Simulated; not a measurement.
Reactions of C$_{2}$H$_{7}$NO$_{2}$Si (`N[SiH](C=O)CO`).

Program: an electronic-structure code. Geometries: PBE0-D4/def2-TZVP. ΔE: electronic, gas phase. CBS: MP2 limit from def2 TZ/QZ plus the TZ coupled-cluster correction, frozen cores. This one scheme is used for every species. For Br outer-core shells are correlated without core-valence functions, which leaves a few kJ/mol of doubt a bond. Scalar relativity is left out up to krypton. One conformer a species, not always the lowest.

(1) Order these by ΔE at CCSD(T)/CBS, lowest first. (Estimate.)
A. `N[SiH](C=O)CO` + `COCCO` → `COCCOC=O` + `N[SiH2]CO`
B. `N[SiH](C=O)CO` + HBr → `N[SiH](Br)C=O` + CH₃OH
C. `N[SiH](C=O)CO` + H₂ → `N[SiH2]C=O` + CH₃OH
D. `N[SiH](C=O)CO` + HBr → `N[SiH](Br)CO` + `C=O`
E. `N[SiH](C=O)CO` → `O=CCO` + `N[SiH]`
F. `N[SiH](C=O)CO` + H–F → `N[SiH](F)CO` + `C=O`

Largest T1 diagnostic: 0.015, for `C=O`.

## Answers

(1) F (-171.2 kJ/mol), D (-132.7 kJ/mol), B (-124.4 kJ/mol), A (-53.3 kJ/mol), C (-31.4 kJ/mol), E (+120.8 kJ/mol).

Wall-clock times of runs on species here: PBE0-D4/def2-TZVP vibrational analysis (10 runs), 0.15 s to 3.1 min each. They ran on 2 to 4 threads of various AMD EPYC and Arm Neoverse processors (where recorded). Some shared hosts; development build.
